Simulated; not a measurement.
Ru(C5H4Me)(CO)2(SCN) (C₉H₇NO₂RuS). Total charge 0; singlet. Geometry r2SCAN-D4/def2-SVP, basis def2-TZVP.

```
run  HOMO (eV)  LUMO (eV)
  A      -5.65      -2.83
  B      -6.54      -1.99
  C      -5.27      -2.77
  D      -5.43      -2.92
  E      -5.68      -2.62
```

In the def2 sets Ru takes a core potential; there is no spin–orbit coupling.

The runs used B97M-V, BLYP, PBE, PBE0, r2SCAN. Estimate which is which.

A r2SCAN (0 % exact exchange); B PBE0 (25 % exact exchange); C BLYP (0 % exact exchange); D PBE (0 % exact exchange); E B97M-V (0 % exact exchange). Exact exchange lowers occupied and raises empty levels; among semilocal functionals meta-GGAs tend to open the gap a little, and such runs are hard to tell apart. The gap grows from 2.50 eV (BLYP) to 4.55 eV (PBE0).

Timing: 5 timed runs behind this (inputs of 21 atoms) needed 24 to 85 s of wall time each (median 46 s), on 4 threads of Arm Neoverse V1. The hosts were shared, so the times are rough. The program was a development build.
